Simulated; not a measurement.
Reactions of C$_{2}$H$_{10}$Si$_{2}$, SMILES `CC[SiH2][SiH3]`.

Isolated molecules relaxed with PBE0-D4/def2-TZVP; ΔE leaves out vibrations. CBS: MP2 limit from def2 TZ/QZ plus the TZ coupled-cluster correction, frozen cores. This one scheme is used for every species. Elements past krypton have def2 core potentials. For Ga, Ge, Se, Sn outer-core shells are correlated without core-valence functions, which leaves a few kJ/mol of doubt a bond. Scalar relativity is left out up to krypton. Each species was taken in one conformer, which may not be the lowest.

**Question.** Order these by ΔE at CCSD(T)/CBS, lowest first. (Estimate.)
A. `CC[SiH2][SiH3]` + H–F → `CC[SiH2]F` + SiH₄
B. `CC[SiH2][SiH3]` → `[SiH3][SiH3]` + `C=C`
C. `CC[SiH2][SiH3]` + `[SnH4]` → `CC[SiH2][SnH3]` + SiH₄
D. `CC[SiH2][SiH3]` + `[OH][Ga]([F])[F]` → `[F][Ga]([F])[O][SiH3]` + `CC[SiH3]`
E. `CC[SiH2][SiH3]` + `[SiH3][GeH2][GeH2][GeH3]` → `[SiH3][SiH2][GeH2][GeH2][GeH2][SiH3]` + `CC`
F. `CC[SiH2][SiH3]` → `CC[SiH3]` + `[SiH2]`
G. `CC[SiH2][SiH3]` + `O=CO` → `O=CO[SiH3]` + `CC[SiH3]`
H. `CC[SiH2][SiH3]` + `B[SeH]` → `B[Se]CC` + `[SiH3][SiH3]`

**Answer.** A (-134.5 kJ/mol), D (-94.6 kJ/mol), G (-78.2 kJ/mol), E (-47.0 kJ/mol), C (-32.9 kJ/mol), H (+23.5 kJ/mol), B (+135.1 kJ/mol), F (+237.2 kJ/mol).

Largest T1 diagnostic: 0.016, for `O=CO`.

Wall times of runs on species here: PBE0-D4/def2-TZVP vibrational analysis (16 runs), 0.9 s to 3.1 min each. They ran on 2 to 4 threads of various AMD EPYC and Arm Neoverse processors (where recorded), plus one NVIDIA H100 GPU for 2 of the runs. Some shared hosts and GPUs; development build.
